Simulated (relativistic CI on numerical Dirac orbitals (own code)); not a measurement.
**Inner-shell lines of Es⁶⁹⁺**

Computed by Dirac-Coulomb-Breit CI, KLI orbitals optimised for each configuration, model QED (radiative potential, 1s self-energy scaled to tabulated hydrogen-like ionisation energies), unscaled Slater integrals (own radial code, finite nucleus).

Configurations in the expansion (outside the closed core [Ne] 3s2 3d10): 3p6 4s2, 3p5 4s2 4d, 3p5 4s2 5s, 3p5 4s2 5d, 3p5 4s 4p 5d, 3p6 4s 4p, 3p5 4s 4p 5s. Levels of other configurations are missing.

The table holds the strongest lines. The upper levels have an inner-shell vacancy. Auger decay, open to those above the ionisation limit, is not computed, and radiative decays to configurations outside the model are missing too. Absolute energies can be off by a few tenths of a per cent, so close lines can change order. LS names give the leading component, which can be well under half, for lower levels too. Brackets number the levels in order of energy.

```
E (eV)                    Upper                Lower   A (s⁻¹)  gA (s⁻¹)
4934.4    3p5 4s2 4d 1P°_1 [12]     3p6 4s2 1S_0 [1]  4.82e+14  1.45e+15
6205.5    3p5 4s2 4d 3D°_1 [17]     3p6 4s2 1S_0 [1]  1.64e+14  4.91e+14
6672.7   3p5 4s 4p 5d 3D_1 [58]  3p6 4s 4p 3P°_1 [3]  1.83e+14  5.50e+14
6673.8   3p5 4s 4p 5d 3D_1 [52]  3p6 4s 4p 3P°_0 [2]  2.43e+14  7.29e+14
6673.9   3p5 4s 4p 5d 3P_2 [60]  3p6 4s 4p 3P°_1 [3]  8.27e+13  4.14e+14
6676.3   3p5 4s 4p 5d 3D_2 [67]  3p6 4s 4p 3P°_1 [3]  1.49e+14  7.44e+14
6676.4  3p5 4s 4p 5d 3D_3 [105]  3p6 4s 4p 3P°_2 [4]  4.63e+13  3.24e+14
6677.2    3p5 4s2 5d 1P°_1 [33]     3p6 4s2 1S_0 [1]  2.58e+14  7.75e+14
6677.9  3p5 4s 4p 5d 3P_2 [106]  3p6 4s 4p 3P°_2 [4]  1.47e+14  7.37e+14
6680.0  3p5 4s 4p 5d 3P_1 [107]  3p6 4s 4p 3P°_2 [4]  1.71e+14  5.14e+14
6680.3  3p5 4s 4p 5d 1D_2 [124]  3p6 4s 4p 1P°_1 [5]  1.35e+14  6.75e+14
6680.7  3p5 4s 4p 5d 3D_3 [110]  3p6 4s 4p 3P°_2 [4]  1.05e+14  7.35e+14
6680.9  3p5 4s 4p 5d 1P_1 [126]  3p6 4s 4p 1P°_1 [5]  2.50e+14  7.49e+14
6681.3  3p5 4s 4p 5d 3D_2 [112]  3p6 4s 4p 3P°_2 [4]  6.87e+13  3.44e+14
6686.4  3p5 4s 4p 5d 3D_3 [116]  3p6 4s 4p 3P°_2 [4]  6.53e+13  4.57e+14
7992.2  3p5 4s 4p 5d 3F_2 [149]  3p6 4s 4p 3P°_1 [3]  6.28e+13  3.14e+14
7997.6   3p5 4s2 5d 3D°_1 [143]     3p6 4s2 1S_0 [1]  1.18e+14  3.55e+14
8001.6  3p5 4s 4p 5d 3D_2 [174]  3p6 4s 4p 3P°_2 [4]  8.10e+13  4.05e+14
8001.9  3p5 4s 4p 5d 3D_3 [175]  3p6 4s 4p 3P°_2 [4]  1.16e+14  8.10e+14
8002.1  3p5 4s 4p 5d 3F_2 [181]  3p6 4s 4p 1P°_1 [5]  1.13e+14  5.65e+14
```

Time and hardware: the run behind this took 0.4 s of wall time on one thread (processor not recorded).
